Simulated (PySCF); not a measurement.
C2H6GeO, SMILES C=[CH][GeH2][OH].

Geometry optimised at PBE0-D3(BJ)/def2-SVP. The values are those of a single conformer.

Two levels are set side by side: PBE/def2-TZVP (PySCF) and ωB97X/def2-TZVP (PySCF). Same geometry, gas phase. Differences are taken from unrounded values.

```csv
quantity,ωB97X,PBE,PBE minus ωB97X
orbital gap (eV),11.98,4.94,-7.04
highest occupied level (eV),-10.51,-6.60,3.91
lowest empty level (eV),1.47,-1.66,-3.13
dipole moment (D),1.92,1.77,-0.15
mean polarisability (bohr³),56.6,59.1,2.5
```

Without exact exchange PBE keeps part of each electron's self-repulsion, which lifts occupied levels and narrows the gap. PBE's more diffuse valence density responds more strongly to a field. Differences between two approximate levels are no errors against the true value.

Rough cost on one machine, each run with all the roots and properties that it gave: ωB97X against PBE within a factor of 2.
